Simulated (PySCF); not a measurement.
Species: (Me)2Zr(OSiH2)2O, C2H10O3Si2Zr (singlet state).
Bonds: Zr1–C2, Zr1–C3, Zr1–O4, Zr1–O8, O4–Si5, Si5–O6, O6–Si7, Si7–O8. Hydrogens: H9, H10, H11 on C2; H12, H13, H14 on C3; H15, H16 on Si5; H17, H18 on Si7.

Method used: PBE0-D3(BJ)/def2-SVP geometry optimisation, gas phase, def2 core potentials past Kr in PySCF 2.14.0.

**Question.** How far are the bound atoms from Zr1?

**Answer.** 4 atoms: O4 1.949 Å, O8 1.949 Å, C2 2.225 Å, C3 2.226 Å. The nearest atom not counted as bound is H10, at 2.81 Å (others tie with it).

**Question.** List the angles at Zr1.

**Answer.** 
| angle | degrees | distance of the outer atoms (Å) |
| --- | --- | --- |
| C3–Zr1–O8 | 112.3 | 3.47 |
| C3–Zr1–O4 | 112.0 | 3.47 |
| C2–Zr1–O4 | 111.7 | 3.46 |
| C2–Zr1–O8 | 111.7 | 3.46 |
| C2–Zr1–C3 | 109.4 | 3.63 |
| O4–Zr1–O8 | 99.4 | 2.97 |

**Question.** What is the shape at Zr1?

**Answer.** Distorted tetrahedral: angles from 99.4° to 112.3°; τ4 = (360° − α − β)/141° = 0.96 with α and β the two widest (0 for a square, 1 for a tetrahedron).

**Question.** What are the other bond lengths?

**Answer.** C2–H9 and 5 like bonds 1.106 Å; O4–Si5, Si7–O8 1.667 Å; Si5–O6, O6–Si7 1.662 Å; Si5–H15 and 3 like bonds 1.487 Å.

**Question.** Give some angles away from the centre.

**Answer.** Zr1–O4–Si5 132.7°, O4–Si5–O6 107.8°, Si5–O6–Si7 139.5°.

**Question.** What are the rotational constants (commonest isotopes, rigid rotor)?

**Answer.** A = 1467, B = 719.0, C = 617.0 MHz: an asymmetric top.

Point group: near C2, missed by 0.10 Å at most; the miss may be what the optimiser left on a soft mode. Charge 0, singlet. PBE0-D3(BJ)/def2-SVP frequencies: not computed here.

The PBE0-D3(BJ)/def2-SVP geometry optimisation behind this (18 atoms in its input) took 28 min (wall time) on one thread of Intel Xeon at 2.5 GHz, with a peak memory of 0.85 GiB. The host was shared with other jobs.
